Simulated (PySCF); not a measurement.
The vertical singlet excitations below were computed for one of the candidates. Method: TDDFT PBE0/def2-SVPD, vertical, gas phase, core orbitals frozen in the response in PySCF. Geometries: GFN2-xTB, one conformer each. The highest level found (7.26 eV, f 0.0008 so far) is left out, since the window may have cut off a degenerate partner.

| state | E (eV) | f | main configurations (H = HOMO, L = LUMO) |
| --- | --- | --- | --- |
| S1 | 3.81 | 0.0002 | H→L (96%) |
| S2 | 5.34 | 0.318 | H-1→L (94%) |
| S3 | 6.06 | 0.0004 | H-2→L (98%) |
| S4 | 6.86 | 0.0028 | H-1→L+2 (81%), H-1→L+1 (10%) |
| S5 | 7.07 | 0.0063 | H→L+1 (39%), H-1→L+1 (26%), H→L+3 (16%) |
| S6 | 7.10 | 0.0090 | H-1→L+1 (57%), H→L+1 (33%) |
| S7 | 7.10 | 0.0043 | H→L+3 (28%), H→L+1 (23%), H-3→L (23%) |

Task: Which structure fits? All have the formula C5H7ClO.
A. `CC(=O)/C(C)=C/Cl`
B. `C1CCC=C(Cl)O1`
C. `C[C@@H]1C[C@@H]1C(=O)Cl`

Result: A. Its S1, at 3.81 eV, is the lowest among the candidates; the nearest of the others has S1 at 5.18 eV. S1 is HOMO→LUMO (96%). Löwdin shares by element: HOMO oxygen 61%, carbon 30% or more; LUMO carbon 59% or more, oxygen 22% (atoms not listed hold the other 20%). At the same level the other candidates give, for their lowest levels:
- `C[C@@H]1C[C@@H]1C(=O)Cl`: 5.18 eV (f 0.001); 6.16 eV (f 0.004); 6.70 eV (f 0.160); 6.91 eV (f 0.067); 7.06 eV (f 0.064); T1 4.68 eV; HOMO -8.43, LUMO -1.12 eV
- `ClC1=CCCCO1`: 5.85 eV (f 0.011); 6.25 eV (f 0.040); 6.50 eV (f 0.119); 6.96 eV (f 0.045); 7.03 eV (f 0.009); T1 4.19 eV; HOMO -6.59, LUMO 0.34 eV

Orbitals of the list HOMO-3 to LUMO+2 that lie within 0.01 eV of each other are written together with a slash and their weights summed (≥ marks a lower bound); for degenerate orbitals outside that list single weights are arbitrary.

Conformer computed: `[CH3:1][C:2](=[O:3])/[C:4]([CH3:5])=[CH:6]/[Cl:7]`: C1–C2–C4–C5 -178°.
Triplets come from the Tamm–Dancoff approximation.

Run times: 3 timed runs behind this (TDDFT PBE0/def2-SVPD; inputs of 14 atoms) took 29 to 55 s of wall time each, on one thread of Arm Neoverse N1 or Intel Xeon Platinum 8488C (where recorded). Some hosts were shared with other jobs.
